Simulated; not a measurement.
Molecule: C2H9Si2, net charge 0, doublet state. It need not be the lowest isomer of its formula. SMILES: [CH2][SiH2]C[SiH3]
Geometry from a B3LYP-D3(BJ)/def2-TZVP optimisation:
```xyz
13

C      2.7237    -0.0110     0.1145
Si     0.9732     0.4536     0.4585
C     -0.2451    -0.5799    -0.5405
Si    -2.0527    -0.1683    -0.2474
H      3.3052     0.4408    -0.6817
H      3.2437    -0.7878     0.6644
H      0.7665     1.8836     0.1196
H      0.6851     0.2577     1.9011
H     -0.0216    -0.4525    -1.6040
H     -0.0809    -1.6362    -0.3070
H     -2.4016    -0.3732     1.1789
H     -2.3205     1.2475    -0.5968
H     -2.9350    -1.0289    -1.0732
```
Charge 0, spin multiplicity 2.

Atomisation energy built up term by term with the program (kcal/mol; UHF references for open shells; valence terms freeze the core; atomic spin-orbit terms are left out). Basis-set limits of correlation are two-point, X^-3; Hartree-Fock from the larger set.

```json
[
 {"term": "Hartree-Fock", "basis": "cc-pV(Q+d)Z", "kcal/mol": "?"},
 {"term": "CCSD correlation", "basis": "CBS(cc-pV(T+d)Z,cc-pV(Q+d)Z)", "kcal/mol": "?"},
 {"term": "(T)", "basis": "CBS(cc-pV(T+d)Z,cc-pV(Q+d)Z)", "kcal/mol": "9.88"},
 {"term": "core correlation", "basis": "cc-pwCVTZ", "kcal/mol": "1.94"},
 {"term": "scalar relativity (X2C)", "basis": "cc-pVTZ-DK against cc-pVTZ", "kcal/mol": "-1.72"},
 {"term": "sum: De", "basis": "", "kcal/mol": "?"}
]
```

Task: What belongs in the gaps?

Result: 
- Hartree-Fock, kcal/mol: 804.18
- CCSD correlation, kcal/mol: 222.75
- sum: De, kcal/mol: 1037.0
